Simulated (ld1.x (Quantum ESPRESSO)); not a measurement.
# Li (Z = 3): excitation energies, all-electron against TM

- Element: Li (Z = 3)
- Generator: ld1.x (Quantum ESPRESSO) 7.5
- Type: norm-conserving Troullier–Martins (Kleinman–Bylander form)
- Functional: LDA (PZ)
- Relativity: scalar-relativistic
- Frozen core: none
- Valence charge: 3
- Reference configuration: 1s2 2s1 2p0
- Partial waves: 1s (bound): rc 0.35 bohr; 2p (bound, empty): rc 4.20 bohr; 3d channel at -0.1 Ry: rc 4.40 bohr
- Local potential: all-electron potential smoothed inside 2.80 bohr (lloc = -1)
- Core correction: none

Occupied shells without a wave of their own: 2s. They enter only through the test configuration that unscreens the potential.

Energies are relative to the spin-unpolarised reference configuration 1s2 2s1 2p0; without spin polarisation the order of configurations can differ from experiment. Spin-polarised rows fill each open shell by Hund’s rule, majority spin first. Not all tests gave a result: 2 of 6 tests not solved or not reliable.

```csv
valence configuration,charge,ΔE all-electron (eV),error AE − PS (meV)
1s2 2s0.5 2p0,+0.5,2.045,+205
1s2 2s0 2p1,0,1.754,+329
1s1 2s1 2p0,+1,67.377,-547
1s2 2s1 2p0 (spin-polarised),0,-0.233,-18
```

Levels in the configuration 1s2 2s1 2p0 (spin-polarised):

```
  level  all-electron (eV)  pseudo (eV)
  1s up            -51.004      -50.981
  2s up             -3.166       -2.824
1s down            -50.800      -50.862
```

The 2s level has no wave, so the channel is fitted at the deeper level alone: the likely source of the large errors.

The potential misses its own reference levels by up to 0.3 eV.

The calculation behind this took 0.71 s of wall time on one thread (processor not recorded).
